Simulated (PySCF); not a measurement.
How the electrostatic solvation energy scales with the dielectric constant

System: C$_{2}$H$_{7}$O (SMILES CC[OH2+]), charge +1, singlet, at a GFN2-xTB geometry. Level: PBE/def2-SVP (PySCF). Sums are taken with unrounded values, so a last digit can differ.

IEF-PCM at a fixed geometry gives E(solvent) - E(gas) = -71.78 kcal/mol in water (ε = 78.3553). Other solvents: acetonitrile (ε = 35.688), tetrahydrofuran (ε = 7.4257).

Question: Estimate the other solvents by scaling with f(ε) = 1 - 1/ε (Born, for a charge).

Answer: f = 0.9872 for water; each estimate is -71.78 × f(ε)/0.9872.
| solvent | f(ε) | estimate (kcal/mol) | IEF-PCM run (kcal/mol) |
|---|---|---|---|
| acetonitrile | 0.9720 | -70.67 | -70.61 |
| tetrahydrofuran | 0.8653 | -62.92 | -62.48 |
A sphere with this energy has the Born radius q²f/(2|ΔE|) = 2.28 Å. Cavity and dispersion terms are in neither column.
